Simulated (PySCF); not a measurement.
ammonia borane (H₆BN), singlet, at a GFN2-xTB geometry.

PySCF was given this input:
```python
from pyscf import gto, scf, dft

mol = gto.Mole()
mol.atom = '''
    B    -0.91491923    0.11210003   -0.01661920
    N     0.73087909   -0.08955061    0.01327617
    H    -1.31399349   -0.64168266   -0.84737361
    H    -1.09154966    1.25500958   -0.29974635
    H    -1.29004994   -0.16052617    1.07999077
    H     0.93390981   -1.05286399    0.25124010
    H     1.12008257    0.53455889    0.70957279
    H     1.10004319    0.13185843   -0.90352092
'''
mol.basis = '6-31g*'
mol.verbose = 4
mol.build()

mf = dft.RKS(mol)
mf.xc = 'revpbe'
mf = mf.density_fit(auxbasis='def2-universal-jkfit')
mf.kernel()
```

Task: What is the computed nuclear repulsion energy (DF-REVPBE/6-31G* (PySCF))?

Result: 40.7880 Eh

Task: Estimate the dipole moment that DF-REVPBE/6-31G* returns for this input.

Result: 5.49 D

Task: Estimate the HOMO energy that DF-REVPBE/6-31G* returns for this input.

Result: -6.03 eV
